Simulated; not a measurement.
Someone proposes this structure and relaxes it. Os(O)4 (intended: SMILES [O]=[Os](=[O])(=[O])=[O]), positions of Os1 and O4 exchanged.

```xyz
5

Os    -0.9216    -1.0035    -0.8766
O      1.1381     0.6541    -0.9483
O      0.7066    -0.8261     1.2002
O     -0.0004    -0.0001    -0.0001
O     -0.9227     1.1757     0.6247
```
Charge 0, spin multiplicity 1.

Problem. What does the optimisation end at, by PBE-D3(BJ)/def2-TZVP with def2 ECPs, restricted as run?

Solution. After 19 energy evaluations the energy has fallen by 16.94 eV and it rearranges. Against the start: Newly counted as bonds: Os1–O2 (2.64 → 1.70 Å), Os1–O3 (2.64 → 1.70 Å), Os1–O5 (2.65 → 1.91 Å), O4–O5 (1.62 → 1.43 Å). The end point (C2v): minimum.

Final geometry:
```xyz
5

Os     0.1388    -0.2816    -0.1633
O      0.7027    -0.1898    -1.7637
O      0.2702    -1.7841     0.6195
O      0.0945     1.3094     0.8933
O     -1.2063     0.9461     0.4140
```

Another start of this set ends 2.68 eV lower at this level (the intended structure, SMILES [O]=[Os](=[O])(=[O])=[O]; Td). Spin–orbit coupling is left out, which matters for heavy atoms. Bonds are judged by distance (1.2 times the sum of covalent radii, 1.32 for bridging hydrogen, 1.5 where pieces are held stiffly; atoms across a flat four-ring of two O, N, S or halogen bridges, and doubly bridged s-block atoms, are not joined).
